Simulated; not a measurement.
Question: Ionisation of neutral seaborgium, [Rn] 5f14 6d4 7s2, to [Rn] 5f14 6d3 7s2 as the strength of local exchange is varied. Calculated with a radial shooting solver on a logarithmic mesh with Libxc functionals: scalar-relativistic Kohn-Sham, Slater X-alpha exchange (alpha = 2/3 is LDA exchange), no correlation, spin-polarised, spherical densities, finite nucleus; open shells are filled with parallel spins first (spin-orbit coupling, left out, can overturn this in heavy ions); Fermi nuclear charge, rms radius 5.97 fm (estimated from 0.836 A^(1/3) + 0.57 fm).

alpha  E(Sg) (hartree)  exchange (hartree)  IE (eV)  -e of the level emptied (eV)  <r> of it (bohr)
0.667      -40424.0892           -584.0284    7.575                    3.699 (6d)             2.352
0.738      -40487.0016           -647.2595    8.433                    4.443 (6d)             2.292
0.767      -40512.7280           -673.1448    8.794                    4.760 (6d)             2.269
0.864      -40598.9038           -759.9729   10.049                    5.875 (6d)             2.198
0.946      -40671.9040           -833.6696   11.165                    6.881 (6d)             2.144
0.967      -40690.6213           -852.5866   11.459                    7.147 (6d)             2.131
0.971      -40694.1876           -856.1918   11.515                    7.198 (6d)             2.129
?          -40639.8382           -801.2816   10.669                    6.433 (6d)             2.167

Which alpha was used in the last row?

Answer: alpha = 0.91. NIST Atomic Spectra Database: 7.8 +/- 0.5 eV (semi-empirical). The Delta-SCF value meets it near alpha = 0.69. Open shells are spherical and high-spin; term and fine-structure splittings are not resolved. Spin-orbit splitting is averaged out at the scalar-relativistic level.

Timing: 16 timed runs behind this took 0.73 to 0.87 s of wall time each (median 0.77 s), on one thread (processor not recorded).
